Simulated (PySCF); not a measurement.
Sb(Cl)2(Et) (C2H5Cl2Sb), SMILES [Sb]([CH2]C)([Cl])[Cl].

Geometry: B3LYP-D3(BJ)/def2-SVP. The structure was generated by enumeration; whether it is a known compound was not checked. The def2 effective core potentials stand for the cores of Sb; spin–orbit coupling is left out. The values are those of a single conformer.

Vertical ionisation energy (IE) and electron affinity (EA) in eV. Rows of orbital energies are one-electron estimates. Where ΔSCF, EOM or ADC give a negative EA the extra electron is unbound and the value depends on the basis.

| level | IE | EA |
|---|---|---|
| −ε(HOMO), −ε(LUMO), CAM-B3LYP/def2-TZVP (PySCF) | 8.76 | 0.85 |
| −ε(HOMO), −ε(LUMO), PBE/def2-TZVP (PySCF) | (withheld) | (withheld) |

**Question.** Some entries are withheld; supply them. (The exact figures need the calculation; the answer reports its results.)

**Answer.** 
- −ε(HOMO), −ε(LUMO), PBE/def2-TZVP (PySCF), IE: 6.41
- −ε(HOMO), −ε(LUMO), PBE/def2-TZVP (PySCF), EA: 2.58
